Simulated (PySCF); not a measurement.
# From PBE0/pcSseg-2 to KT3/pcSseg-2: the dipole moment of 8 molecules

PySCF (NMR shieldings with GIAOs, density fitting), isolated neutral molecules in closed-shell states, PBE0-D3(BJ)/def2-TZVP geometries kept fixed through all settings. Magnitudes of the dipole are compared, for one conformer each. PBE0: 25 % exact exchange; KT3: no exact exchange.

Dipole moment (D):

| molecule | PBE0/pcSseg-2 | KT3/pcSseg-2 |
| --- | --- | --- |
| CCCCCl | 2.32 | 2.26 |
| C[Si](C)(C)Cl | 2.33 | 2.22 |
| CC(C)CCl | 2.14 | 2.07 |
| NCc1ccccc1 | 1.22 | 1.09 |
| CCc1ccncc1 | 2.84 | 2.70 |
| Cc1cccc(N)c1 | 1.48 | 1.50 |
| CC(C)(C)Cl | 2.28 | ? |
| Cc1cccc(C)n1 | 1.56 | 1.47 |

Q: What should KT3/pcSseg-2 give for `CC(C)(C)Cl`?

A: The functional change moves the other 7 molecules by -0.08 D on average (standard deviation 0.05), which puts `CC(C)(C)Cl` at 2.28 − 0.08 = 2.20 D. A straight line through the pairs, y = 0.969x − 0.02, gives 2.19 D. The run gave 2.19 D: the mean change misses by 0.01, the line by 0.00 D.

Q: Which of the two rules would one have trusted beforehand?

A: Leaving out each listed molecule in turn and predicting it from the rest, the mean change misses by 0.046 D on average and the line by 0.059; so the mean change, and for `CC(C)(C)Cl` it wasn't the closer one.

Q: Is the change the same for all, and does it alter the order of the molecules?

A: Among the 7 molecules with both values given it runs from -0.14 D for `CCc1ccncc1` to +0.02 D for `Cc1cccc(N)c1`; `CC(C)(C)Cl` moves by -0.09 D, inside this range. The change is not of one sign for all. Of the 21 pairs among the 7, 2 change order, the widest-spaced at PBE0/pcSseg-2 being `Cc1cccc(N)c1` and `Cc1cccc(C)n1`, 0.08 D apart there.

The figures describe these molecules alone; neither level is taken as the truth.

Wall time of the runs with 14 to 17 atoms in the input: PBE0/pcSseg-2 NMR shielding (8 runs), 35 s to 3.9 min each; KT3/pcSseg-2 NMR shielding (8 runs), 44 s to 3.9 min each. They ran on 1 to 2 threads of various AMD EPYC, Arm Neoverse and Intel Xeon processors. This isn't a like-for-like benchmark. The hosts were shared, so the times are rough.
